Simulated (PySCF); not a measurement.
Vertical excitation energies

Compound: C₅H₈F₃P.
SMILES: `C/C=C/P(C)C(F)(F)F`

Level of theory: PySCF 2.14.0, density-fitted response routines, TDDFT PBE0/def2-SVPD, vertical, gas phase, core orbitals frozen in the response. Geometry: GFN2-xTB, one conformer, isolated molecule.

Q: List the vertical singlet excitations with oscillator strengths and describe the spectrum.

A: 

| state | λ (nm) | E (eV) | f | \|μ\| (D) | main configurations (H = HOMO, L = LUMO) |
| --- | --- | --- | --- | --- | --- |
| S1 | 222.0 | 5.59 | 0.0075 | 0.60 | H→L (98%) |
| S2 | 182.2 | 6.81 | 0.135 | 2.29 | H-1→L (51%), H→L+1 (37%) |
| S3 | 178.6 | 6.94 | 0.262 | 3.16 | H→L+1 (49%), H-1→L (23%), H-1→L+1 (16%) |
| S4 | 173.9 | 7.13 | 0.050 | 1.36 | H→L+2 (59%), H-1→L+1 (33%) |
| S5 | 172.5 | 7.19 | 0.360 | 3.63 | H-1→L+1 (33%), H→L+2 (28%), H-1→L (16%) |
| S6 | 166.4 | 7.45 | 0.0014 | 0.22 | H-2→L (44%), H→L+3 (37%) |

Triplets (Tamm–Dancoff): T1 4.30 eV, H-1→L (88%); T2 5.11 eV, H→L (66%), H→L+1 (19%).

The lowest singlet comes at 222 nm (539 kJ/mol) in the ultraviolet; it is weak; its leading configuration is HOMO→LUMO (98%). The most intense listed level is S5 at 7.19 eV (172 nm, f = 0.360), 1.60 eV above S1. Löwdin shares by element: HOMO phosphorus 59%, carbon 27% or more; LUMO carbon 64% or more, phosphorus 10% (atoms not listed hold the other 26%). The listed states span 1.86 eV, and the widest gap between neighbours is 1.22 eV (S1 to S2). Weighted by f, the mean energy of these states is 7.03 eV. The oscillator strengths of these states sum to 0.816; summed over the whole spectrum of an exact calculation they would give the number of electrons, 80 (Thomas–Reiche–Kuhn). Singlets were solved by full linear response, triplets in the Tamm–Dancoff approximation.

Rough CPU time on one thread of a shared machine: about 2.5 min.

Cost: a run of the TDDFT PBE0/def2-SVPD calculation behind this (17 atoms in its input) needed 38 s of wall time on one thread of Intel Xeon 6975P-C, with a peak memory of 1 GiB. The host was shared with other jobs, which can slow a run.
